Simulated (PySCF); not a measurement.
Geometry:
```tsv
atom	x (Å)	y (Å)	z (Å)
C1	-1.867	0.727	-0.880
C2	-1.517	0.715	0.601
Ge3	-0.699	-0.969	1.202
Ge4	1.280	-1.414	-0.132
Si5	2.518	0.602	-0.406
H6	-2.574	-0.077	-1.139
H7	-0.973	0.590	-1.511
H8	-2.330	1.681	-1.179
H9	-0.811	1.526	0.845
H10	-2.413	0.888	1.220
H11	-1.708	-2.130	1.054
H12	-0.293	-0.864	2.688
H13	2.169	-2.483	0.535
H14	0.879	-1.942	-1.527
H15	1.651	1.638	-1.051
H16	2.950	1.121	0.929
H17	3.731	0.401	-1.258
```

Geometry: PBE0-D3(BJ)/def2-SVP; GIAO shifts from PySCF 2.14, gas phase, non-relativistic, averaged over equivalent atoms.

At CAM-B3LYP/pcSseg-1 (200 basis functions, 39 s wall time on 1 thread of an Arm Neoverse V2, shared host):
| atoms | δ (ppm) |
| --- | --- |
| C1 | 12.2 |
| C2 | 5.8 |
| Ge3 | -203.5 |
| Ge4 | -363.4 |
| Si5 | -101.9 |
| H11/H12 | 3.93 |
| H15/H16/H17 | 3.62 |
| H13/H14 | 3.37 |
| H6/H7/H8 | 1.07 |
| H9/H10 | 0.85 |

Shifts are taken against calculated references (same method and geometry level): ¹³C (σ = 182.45 ppm) and ²⁹Si (σ = 343.41 ppm) and ¹H (σ = 31.33 ppm) vs TMS; ⁷³Ge (σ = 1314.39 ppm) against GeMe4.

Question: Predict the values at PBE0/pcSseg-1 on the same geometry.

Answer: 
```
      atoms  δ at PBE0/pcSseg-1  change
         C1                12.7    +0.5
         C2                 6.5    +0.7
        Ge3              -203.4    +0.1
        Ge4              -367.3    -3.9
        Si5              -101.9    +0.0
    H11/H12                4.00   +0.07
H15/H16/H17                3.71   +0.09
    H13/H14                3.44   +0.07
   H6/H7/H8                1.07   +0.00
     H9/H10                0.90   +0.05
```

Scale: TMS for ¹³C (σ = 184.41 ppm), ²⁹Si (σ = 351.99 ppm), ¹H (σ = 31.27 ppm); GeMe4 for ⁷³Ge (σ = 1330.28 ppm) (reference shieldings calculated alike).

The largest change is at Ge4 (germanium bonded to Ge, Si, 2 H). Cost: 200 basis functions, 31 s wall time on 1 thread of an Arm Neoverse V2, shared host.

Relativistic effects, spin–orbit coupling among them, are left out; they matter for Ge and for the light atoms bonded to it.
